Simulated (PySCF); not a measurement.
PySCF input for Ga(F) cation (FGa), SMILES [F][Ga] (connectivity only; charge and spin as stated), charge +1, multiplicity 2, CAM-B3LYP/def2-TZVPD. Geometry: PBE0-D3(BJ)/def2-TZVPD. The spin state was assumed, not searched.

```python
import numpy as np
from pyscf import gto, scf, dft, lo
from pyscf.data import radii
from pyscf.prop.polarizability import uks as pol

mol = gto.M(
    atom='''
    Ga    0.00000000    0.00000000   -0.38387332
    F     0.00000000    0.00000000    1.32223034
    ''',
    basis='def2-TZVPD',
    charge=1,
    spin=1,
    max_memory=1600,
    verbose=4,
)
mf = dft.UKS(mol, xc='cam-b3lyp').density_fit(auxbasis='def2-universal-jkfit')
mf.grids.level = 3
mf.conv_tol = 1e-10
mf.max_cycle = 100
mf.kernel()
fine, coarse = mf.grids, dft.Grids(mol).set(level=1).build(with_non0tab=True)
for _ in range(3):  # follow internal instabilities
    mf.grids = coarse
    mo, _, stable, _ = mf.stability(return_status=True, nroots=4)
    mf.grids = fine
    if stable:
        break
    mf.kernel(mf.make_rdm1(mo, mf.mo_occ))
mf.analyze()

# [left out here: the lines that compute and print the populations, bond orders and multipoles]
```

Output:

```
PySCF version 2.14.0

[INPUT] verbose = 4
[INPUT] num. atoms = 2
[INPUT] num. electrons = 39
[INPUT] charge = 1
[INPUT] spin (= nelec alpha-beta = 2S) = 1
[INPUT] symmetry False subgroup None
[INPUT] Mole.unit = angstrom
[INPUT] Symbol           X                Y                Z      unit          X                Y                Z       unit  Magmom
[INPUT]  1 Ga     0.000000000000   0.000000000000  -0.383873320000 AA    0.000000000000   0.000000000000  -0.725415441328 Bohr   0.0
[INPUT]  2 F      0.000000000000   0.000000000000   1.322230340000 AA    0.000000000000   0.000000000000   2.498653216191 Bohr   0.0

nuclear repulsion = 86.5366186757257
number of shells = 32
number of NR pGTOs = 161
number of NR cGTOs = 94
basis = def2-TZVPD
ecp = {}


******** <class 'pyscf.df.df_jk.DFUKS'> ********
method = DFUKS
initial guess = minao
damping factor = 0
level_shift factor = 0
DIIS = <class 'pyscf.scf.diis.CDIIS'>
diis_start_cycle = 1
diis_space = 8
diis_damp = 0
SCF conv_tol = 1e-10
SCF conv_tol_grad = None
SCF max_cycles = 100
direct_scf = False
number electrons alpha = 20  beta = 19
XC library pyscf.dft.libxc version 7.1.2
    S. Lehtola, C. Steigemann, M. J. T. Oliveira, and M. A. L. Marques,  SoftwareX 7, 1–5 (2018)
XC functionals = cam-b3lyp
    T. Yanai, D. P. Tew, and N. C. Handy,  Chem. Phys. Lett. 393, 51 (2004)
radial grids:
    Treutler-Ahlrichs [JCP 102, 346 (1995); DOI:10.1063/1.469408] (M4) radial grids

becke partition: Becke, JCP 88, 2547 (1988); DOI:10.1063/1.454033
pruning grids: <function nwchem_prune>
grids dens level: 3
symmetrized grids: False
atomic radii adjust function: <function treutler_atomic_radii_adjust>
small_rho_cutoff = 0
Set gradient conv threshold to 1e-05
tot grids = 35168
******** <class 'pyscf.df.df.DF'> ********
auxbasis = def2-universal-jkfit
Create RSH-DF object <pyscf.df.df.DF object> for omega=0.33
******** <class 'pyscf.df.df.DF'> ********
auxbasis = auxmol.basis = def2-universal-jkfit
init E= -2024.29570114449
[...]
MO #58  energy= 0.802563323798078  | 0.816490392463518  occ= 0 | 0
MO #59  energy= 0.879110859765994  | 0.881088744529443  occ= 0 | 0
MO #60  energy= 0.995818227292843  | 1.00122418042635   occ= 0 | 0
MO #61  energy= 1.00434948413656   | 1.01453851025344   occ= 0 | 0
MO #62  energy= 1.00434948413667   | 1.01453851025354   occ= 0 | 0
MO #63  energy= 1.15739989789032   | 1.17249120257364   occ= 0 | 0
MO #64  energy= 1.96325780641141   | 1.97767330820015   occ= 0 | 0
MO #65  energy= 2.03843976833861   | 2.04407464459372   occ= 0 | 0
MO #66  energy= 2.03844056018764   | 2.04407495040741   occ= 0 | 0
MO #67  energy= 2.10060916421783   | 2.10995918112394   occ= 0 | 0
MO #68  energy= 2.10060916421792   | 2.10995919881603   occ= 0 | 0
MO #69  energy= 2.10428253354509   | 2.11347842099609   occ= 0 | 0
MO #70  energy= 2.1042833957578    | 2.11347842099618   occ= 0 | 0
MO #71  energy= 2.21931384885483   | 2.23176408716377   occ= 0 | 0
MO #72  energy= 2.21931384885487   | 2.23176408716378   occ= 0 | 0
MO #73  energy= 2.5539646097614    | 2.57058691672523   occ= 0 | 0
MO #74  energy= 3.00832538586819   | 3.01543864059947   occ= 0 | 0
MO #75  energy= 3.00832538586824   | 3.01543864059953   occ= 0 | 0
MO #76  energy= 3.17016329921103   | 3.17548867565614   occ= 0 | 0
MO #77  energy= 3.17016329921107   | 3.17548867565617   occ= 0 | 0
MO #78  energy= 3.27559834544824   | 3.29304207451705   occ= 0 | 0
MO #79  energy= 3.56286367477394   | 3.58593130038377   occ= 0 | 0
MO #80  energy= 3.95980794352909   | 3.97151014605851   occ= 0 | 0
MO #81  energy= 4.96875583616314   | 4.97299251077894   occ= 0 | 0
MO #82  energy= 6.6995435485432    | 6.7030904166803    occ= 0 | 0
MO #83  energy= 6.69955422424899   | 6.70309041668037   occ= 0 | 0
MO #84  energy= 6.70172582748366   | 6.71117761365555   occ= 0 | 0
MO #85  energy= 6.7017258274837    | 6.71118827335239   occ= 0 | 0
MO #86  energy= 6.77744029226871   | 6.79559511276792   occ= 0 | 0
MO #87  energy= 6.77744029226884   | 6.79559511276801   occ= 0 | 0
MO #88  energy= 6.83481119414807   | 6.85609170087187   occ= 0 | 0
MO #89  energy= 8.25952785158774   | 8.26374013124229   occ= 0 | 0
MO #90  energy= 8.25963430567661   | 8.26384776021017   occ= 0 | 0
MO #91  energy= 8.35126371387068   | 8.37630931789702   occ= 0 | 0
MO #92  energy= 8.35126371387071   | 8.37630931789704   occ= 0 | 0
MO #93  energy= 8.66759678864778   | 8.69929792238791   occ= 0 | 0
MO #94  energy= 56.7566679378261   | 56.7643724035471   occ= 0 | 0

To work with the spin densities directly, `use mulliken_meta_spin()` only printing them here.

 ** Mulliken spin pop alpha/beta on meta-lowdin orthogonal AOs **
 ** Mulliken Spin Density (per AO)  **
spin_pop of  0 Ga 1s        0.00001
spin_pop of  0 Ga 2s        0.00007
spin_pop of  0 Ga 3s        0.00346
spin_pop of  0 Ga 4s        0.63700
spin_pop of  0 Ga 5s        0.00313
spin_pop of  0 Ga 6s        0.00019
spin_pop of  0 Ga 7s        0.00006
spin_pop of  0 Ga 2px      -0.00000
spin_pop of  0 Ga 2py      -0.00000
spin_pop of  0 Ga 2pz       0.00000
spin_pop of  0 Ga 3px      -0.00001
spin_pop of  0 Ga 3py      -0.00001
spin_pop of  0 Ga 3pz       0.00000
spin_pop of  0 Ga 4px       0.00188
spin_pop of  0 Ga 4py       0.00188
spin_pop of  0 Ga 4pz       0.14636
spin_pop of  0 Ga 5px       0.00026
spin_pop of  0 Ga 5py       0.00026
spin_pop of  0 Ga 5pz       0.00818
spin_pop of  0 Ga 6px       0.00001
spin_pop of  0 Ga 6py       0.00001
spin_pop of  0 Ga 6pz       0.00019
spin_pop of  0 Ga 3dxy     -0.00008
spin_pop of  0 Ga 3dyz     -0.00022
spin_pop of  0 Ga 3dz^2     0.00164
spin_pop of  0 Ga 3dxz     -0.00022
spin_pop of  0 Ga 3dx2-y2   -0.00008
spin_pop of  0 Ga 4dxy      0.00006
spin_pop of  0 Ga 4dyz     -0.00017
spin_pop of  0 Ga 4dz^2     0.00029
spin_pop of  0 Ga 4dxz     -0.00017
spin_pop of  0 Ga 4dx2-y2    0.00006
spin_pop of  0 Ga 5dxy      0.00001
spin_pop of  0 Ga 5dyz     -0.00011
spin_pop of  0 Ga 5dz^2     0.00002
spin_pop of  0 Ga 5dxz     -0.00011
spin_pop of  0 Ga 5dx2-y2    0.00001
spin_pop of  0 Ga 6dxy      0.00001
spin_pop of  0 Ga 6dyz      0.00001
spin_pop of  0 Ga 6dz^2     0.00001
spin_pop of  0 Ga 6dxz      0.00001
spin_pop of  0 Ga 6dx2-y2    0.00001
spin_pop of  0 Ga 7dxy      0.00000
spin_pop of  0 Ga 7dyz     -0.00000
spin_pop of  0 Ga 7dz^2     0.00013
spin_pop of  0 Ga 7dxz     -0.00000
spin_pop of  0 Ga 7dx2-y2    0.00000
spin_pop of  0 Ga 4f-3     -0.00000
spin_pop of  0 Ga 4f-2      0.00000
spin_pop of  0 Ga 4f-1     -0.00002
spin_pop of  0 Ga 4f+0      0.00006
spin_pop of  0 Ga 4f+1     -0.00002
spin_pop of  0 Ga 4f+2      0.00000
spin_pop of  0 Ga 4f+3     -0.00000
spin_pop of  1 F 1s       -0.00000
spin_pop of  1 F 2s       -0.00095
spin_pop of  1 F 3s       -0.00033
spin_pop of  1 F 4s       -0.00006
spin_pop of  1 F 5s        0.00003
spin_pop of  1 F 6s       -0.00001
spin_pop of  1 F 2px      -0.00155
spin_pop of  1 F 2py      -0.00155
spin_pop of  1 F 2pz       0.19982
spin_pop of  1 F 3px      -0.00004
spin_pop of  1 F 3py      -0.00004
spin_pop of  1 F 3pz       0.00052
spin_pop of  1 F 4px      -0.00001
spin_pop of  1 F 4py      -0.00001
spin_pop of  1 F 4pz      -0.00006
spin_pop of  1 F 5px      -0.00003
spin_pop of  1 F 5py      -0.00003
spin_pop of  1 F 5pz      -0.00003
spin_pop of  1 F 3dxy      0.00000
spin_pop of  1 F 3dyz      0.00001
spin_pop of  1 F 3dz^2     0.00025
spin_pop of  1 F 3dxz      0.00001
spin_pop of  1 F 3dx2-y2    0.00000
spin_pop of  1 F 4dxy      0.00000
spin_pop of  1 F 4dyz     -0.00003
spin_pop of  1 F 4dz^2    -0.00005
spin_pop of  1 F 4dxz     -0.00003
spin_pop of  1 F 4dx2-y2    0.00000
spin_pop of  1 F 5dxy      0.00000
spin_pop of  1 F 5dyz     -0.00000
spin_pop of  1 F 5dz^2     0.00002
spin_pop of  1 F 5dxz     -0.00000
spin_pop of  1 F 5dx2-y2    0.00000
spin_pop of  1 F 4f-3     -0.00000
spin_pop of  1 F 4f-2     -0.00000
spin_pop of  1 F 4f-1      0.00001
spin_pop of  1 F 4f+0      0.00003
spin_pop of  1 F 4f+1      0.00001
spin_pop of  1 F 4f+2     -0.00000
spin_pop of  1 F 4f+3     -0.00000
 ** Mulliken Spin Density (per atom)  **
spin density of  0 Ga =      0.80408
spin density of  1 F =      0.19592
 ** Mulliken pop alpha/beta on meta-lowdin orthogonal AOs **
 ** Mulliken pop       alpha | beta **
pop of  0 Ga 1s        0.99999 | 0.99998
pop of  0 Ga 2s        0.99981 | 0.99974
pop of  0 Ga 3s        0.99886 | 0.99540
pop of  0 Ga 4s        0.90633 | 0.26933
pop of  0 Ga 5s        0.00817 | 0.00504
pop of  0 Ga 6s        0.00049 | 0.00030
pop of  0 Ga 7s        0.00035 | 0.00029
pop of  0 Ga 2px       0.99998 | 0.99998
pop of  0 Ga 2py       0.99998 | 0.99998
pop of  0 Ga 2pz       0.99998 | 0.99998
pop of  0 Ga 3px       0.99990 | 0.99991
pop of  0 Ga 3py       0.99990 | 0.99991
pop of  0 Ga 3pz       0.99992 | 0.99991
pop of  0 Ga 4px       0.04229 | 0.04041
pop of  0 Ga 4py       0.04229 | 0.04041
pop of  0 Ga 4pz       0.21766 | 0.07130
pop of  0 Ga 5px       0.00196 | 0.00169
pop of  0 Ga 5py       0.00196 | 0.00169
pop of  0 Ga 5pz       0.01069 | 0.00252
pop of  0 Ga 6px       0.00011 | 0.00010
pop of  0 Ga 6py       0.00011 | 0.00010
pop of  0 Ga 6pz       0.00025 | 0.00005
pop of  0 Ga 3dxy      0.99985 | 0.99992
pop of  0 Ga 3dyz      0.99969 | 0.99990
pop of  0 Ga 3dz^2     0.99867 | 0.99703
pop of  0 Ga 3dxz      0.99969 | 0.99990
pop of  0 Ga 3dx2-y2    0.99985 | 0.99992
pop of  0 Ga 4dxy      0.00010 | 0.00005
pop of  0 Ga 4dyz      0.00111 | 0.00128
pop of  0 Ga 4dz^2     0.00081 | 0.00052
pop of  0 Ga 4dxz      0.00111 | 0.00128
pop of  0 Ga 4dx2-y2    0.00010 | 0.00005
pop of  0 Ga 5dxy      0.00003 | 0.00002
pop of  0 Ga 5dyz      0.00034 | 0.00045
pop of  0 Ga 5dz^2     0.00009 | 0.00007
pop of  0 Ga 5dxz      0.00034 | 0.00045
pop of  0 Ga 5dx2-y2    0.00003 | 0.00002
pop of  0 Ga 6dxy      0.00001 | 0.00000
pop of  0 Ga 6dyz      0.00019 | 0.00018
pop of  0 Ga 6dz^2     0.00001 | 0.00001
pop of  0 Ga 6dxz      0.00019 | 0.00018
pop of  0 Ga 6dx2-y2    0.00001 | 0.00000
pop of  0 Ga 7dxy      0.00001 | 0.00001
pop of  0 Ga 7dyz      0.00005 | 0.00005
pop of  0 Ga 7dz^2     0.00020 | 0.00007
pop of  0 Ga 7dxz      0.00005 | 0.00005
pop of  0 Ga 7dx2-y2    0.00001 | 0.00001
pop of  0 Ga 4f-3      0.00000 | 0.00000
pop of  0 Ga 4f-2      0.00000 | 0.00000
pop of  0 Ga 4f-1      0.00054 | 0.00056
pop of  0 Ga 4f+0      0.00025 | 0.00019
pop of  0 Ga 4f+1      0.00054 | 0.00056
pop of  0 Ga 4f+2      0.00000 | 0.00000
pop of  0 Ga 4f+3      0.00000 | 0.00000
pop of  1 F 1s        0.99998 | 0.99998
pop of  1 F 2s        0.92780 | 0.92875
pop of  1 F 3s        0.00066 | 0.00099
pop of  1 F 4s        0.00028 | 0.00034
pop of  1 F 5s        0.00035 | 0.00032
pop of  1 F 6s        0.00022 | 0.00023
pop of  1 F 2px       0.95130 | 0.95285
pop of  1 F 2py       0.95130 | 0.95285
pop of  1 F 2pz       0.92307 | 0.72324
pop of  1 F 3px       0.00001 | 0.00005
pop of  1 F 3py       0.00001 | 0.00005
pop of  1 F 3pz       0.00058 | 0.00006
pop of  1 F 4px       0.00032 | 0.00033
pop of  1 F 4py       0.00032 | 0.00033
pop of  1 F 4pz       0.00035 | 0.00040
pop of  1 F 5px       0.00057 | 0.00060
pop of  1 F 5py       0.00057 | 0.00060
pop of  1 F 5pz       0.00036 | 0.00039
pop of  1 F 3dxy      0.00000 | 0.00000
pop of  1 F 3dyz      0.00109 | 0.00109
pop of  1 F 3dz^2     0.00242 | 0.00217
pop of  1 F 3dxz      0.00109 | 0.00109
pop of  1 F 3dx2-y2    0.00000 | 0.00000
pop of  1 F 4dxy      0.00000 | 0.00000
pop of  1 F 4dyz      0.00040 | 0.00043
pop of  1 F 4dz^2     0.00103 | 0.00108
pop of  1 F 4dxz      0.00040 | 0.00043
pop of  1 F 4dx2-y2    0.00000 | 0.00000
pop of  1 F 5dxy      0.00000 | 0.00000
pop of  1 F 5dyz      0.00010 | 0.00010
pop of  1 F 5dz^2     0.00030 | 0.00028
pop of  1 F 5dxz      0.00010 | 0.00010
pop of  1 F 5dx2-y2    0.00000 | 0.00000
pop of  1 F 4f-3      0.00000 | 0.00000
pop of  1 F 4f-2      0.00000 | 0.00000
pop of  1 F 4f-1      0.00003 | 0.00002
pop of  1 F 4f+0      0.00007 | 0.00004
pop of  1 F 4f+1      0.00003 | 0.00002
pop of  1 F 4f+2      0.00000 | 0.00000
pop of  1 F 4f+3      0.00000 | 0.00000
In total            20.00000 | 19.00000
 [note: PySCF takes these on meta-Lowdin orbitals]
 ** Mulliken atomic charges   ( Nelec_alpha | Nelec_beta ) **
charge of  0Ga =      1.33434  (    15.23487     14.43079 )
charge of  1F =     -0.33434  (     4.76513      4.56921 )

WARN: System has nonzero charge 1; the dipole moment is origin-dependent.
Location of origin: [0. 0. 0.]

Dipole moment(X, Y, Z, Debye):  0.00000, -0.00000, -3.78578
Mulliken charges [ 1.0384 -0.0384] spin [0.8048 0.1952]
lowdin charges [ 1.2396 -0.2396] spin [0.7329 0.2671]
meta_lowdin charges [ 1.3343 -0.3343] spin [0.8041 0.1959]
bond order Ga1-F2: Mayer 1.150, Wiberg (Lowdin) 2.012
dipole / D [ 0.     -0.     -3.7858] traceless quadrupole (Buckingham) / D A [[ 0.8904  0.      0.    ]
 [ 0.      0.8904 -0.    ]
 [ 0.     -0.     -1.7807]]
ESP charges [ 1.2478 -0.2478]
Isotropic polarizability 19.7883041369
Polarizability anisotropy 6.35908501321
```

The calculation finished and met its thresholds.

Cost: around 10 core-seconds (rough).
